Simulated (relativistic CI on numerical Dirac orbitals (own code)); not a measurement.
**Inner-shell lines of Re⁴⁶⁺**

Computed by Dirac-Coulomb-Breit CI, separate exchange-only KLI orbitals for each configuration, model QED (radiative potential, 1s self-energy scaled to tabulated hydrogen-like ionisation energies), valence Slater integrals scaled by 0.85 (own radial code, finite nucleus).

CI space (outside the closed core 1s2 2p6 3s2 3p6 3d10): 2s²4s, 2s4s4p, 2s4s5p, 2s4p², 2s4p5p, 2s²4p. Levels of other configurations are missing.

The table holds the strongest lines. The upper levels have an inner-shell vacancy. Auger decay, open to those above the ionisation limit, is not computed, and radiative decays to configurations outside the model are missing too. Absolute energies can be off by a few tenths of a per cent, and at this charge the scaling can make term splittings too narrow, so close lines can change order. LS names give the leading component, which can be well under half, for lower levels too. Brackets number the levels in order of energy.

```
 E (eV)               Upper             Lower   A (s⁻¹)  gA (s⁻¹)
12454.3   2s4s4p ⁴P°3/2 [5]   2s²4s ²S1/2 [1]  9.84e+13  3.94e+14
12455.1    2s4p² ⁴P3/2 [12]  2s²4p ²P°3/2 [3]  6.08e+13  2.43e+14
12456.5    2s4p² ²P1/2 [13]  2s²4p ²P°3/2 [3]  1.13e+14  2.26e+14
12458.7     2s4p² ⁴P1/2 [8]  2s²4p ²P°1/2 [2]  1.68e+14  3.37e+14
12459.3    2s4p² ²D5/2 [14]  2s²4p ²P°3/2 [3]  1.09e+14  6.55e+14
12460.6    2s4p² ²D3/2 [15]  2s²4p ²P°3/2 [3]  5.70e+13  2.28e+14
12563.0   2s4s4p ²P°3/2 [9]   2s²4s ²S1/2 [1]  1.70e+14  6.80e+14
12565.2    2s4p² ²P1/2 [13]  2s²4p ²P°1/2 [2]  1.68e+14  3.37e+14
12568.2    2s4p² ⁴P5/2 [16]  2s²4p ²P°3/2 [3]  4.54e+13  2.73e+14
12569.3    2s4p² ²D3/2 [15]  2s²4p ²P°1/2 [2]  1.59e+14  6.37e+14
12569.9    2s4p² ²P3/2 [17]  2s²4p ²P°3/2 [3]  2.44e+14  9.77e+14
12576.1  2s4s4p ²P°1/2 [10]   2s²4s ²S1/2 [1]  1.39e+14  2.77e+14
12577.8    2s4p² ²S1/2 [18]  2s²4p ²P°3/2 [3]  1.25e+14  2.50e+14
13423.7   2s4p5p ⁴D3/2 [27]  2s²4p ²P°1/2 [2]  4.80e+13  1.92e+14
13428.0  2s4s5p ⁴P°3/2 [20]   2s²4s ²S1/2 [1]  4.92e+13  1.97e+14
13429.6   2s4p5p ²D5/2 [34]  2s²4p ²P°3/2 [3]  4.76e+13  2.86e+14
13478.7   2s4p5p ²D3/2 [32]  2s²4p ²P°1/2 [2]  7.54e+13  3.02e+14
13480.1  2s4s5p ²P°3/2 [23]   2s²4s ²S1/2 [1]  5.60e+13  2.24e+14
13480.1   2s4p5p ²D5/2 [40]  2s²4p ²P°3/2 [3]  7.01e+13  4.21e+14
13483.8   2s4p5p ²P3/2 [42]  2s²4p ²P°3/2 [3]  5.13e+13  2.05e+14
```

Cost: the calculation behind this took 0.44 s of wall time on one thread (processor not recorded).
